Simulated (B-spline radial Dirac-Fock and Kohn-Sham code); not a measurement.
## U⁴⁸⁺: scattering cross sections and density moments

System: U⁴⁸⁺, configuration 1s2 2s2 2p6 3s2 3p6 3d10 4s2 4p6 4d8.

Input file task.json (cfg lists n, l and occupation; rrms is the nuclear radius in fm):

```json
{"items": [{
  "Z": 92,
  "q": 48,
  "cfg": [[1, 0, 2], [2, 0, 2], [2, 1, 6], [3, 0, 2], [3, 1, 6], [3, 2, 10], [4, 0, 2], [4, 1, 6], [4, 2, 8]],
  "A": 238,
  "rrms": 5.8571,
  "do": ["scatter"],
  "s": [0.0, 0.1, 0.12, 0.14, 0.17, 0.2, 0.24, 0.29, 0.35, 0.41, 0.5, 0.59, 0.71, 0.85, 1.01, 1.21, 1.45, 1.73, 2.07, 2.48, 2.97, 3.55, 4.24],
  "pz": [0, 0.1, 0.15, 0.21, 0.31, 0.45, 0.66, 0.96, 1.4, 2.0, 3.0, 4.3, 6.3, 9.1, 13.0, 19.0, 28.0, 41.0, 60.0, 87.0, 130.0],
  "hv_scatter": [2000, 10000, 17479.3, 20000, 50000, 100000, 500000, 1000000]
}]}
```

Launch: `python xray_run.py task.json out`

The computed values come from an atomic code on a B-spline grid: configuration-average Dirac-Fock orbitals.

```
Sum of ⟨r⟩                          : 8.005 bohr
Sum of ⟨r²⟩                         : 2.231 bohr²
Sum of ⟨1/r⟩                        : 701.50 per bohr
Langevin diamagnetic susceptibility : -1.77 × 10⁻⁶ cm³/mol
Lamb shielding (α²/3)Σ⟨1/r⟩         : 12450 ppm
```

Coherent scattering is the Thomson cross section weighted by f₀², without anomalous dispersion; incoherent scattering is Klein-Nishina weighted by S. The Lamb formula is the non-relativistic shielding expression. Electron correlation is left out. A dash stands where the photon energy is too low for the approximation behind that column; near and below the binding energies the other columns are rough too.

```tsv
hν (keV)	coherent (b)	incoherent (b)	incoherent per electron (b)
2	1276	–	–
10	1033	–	–
17.4793	736.2	5.085	0.116
20	653.8	5.944	0.135
50	228.9	12.30	0.279
100	80.50	15.18	0.345
500	4.778	12.02	0.273
1000	1.274	9.076	0.206
```

Incoherent scattering overtakes coherent scattering between 100 and 500 keV.
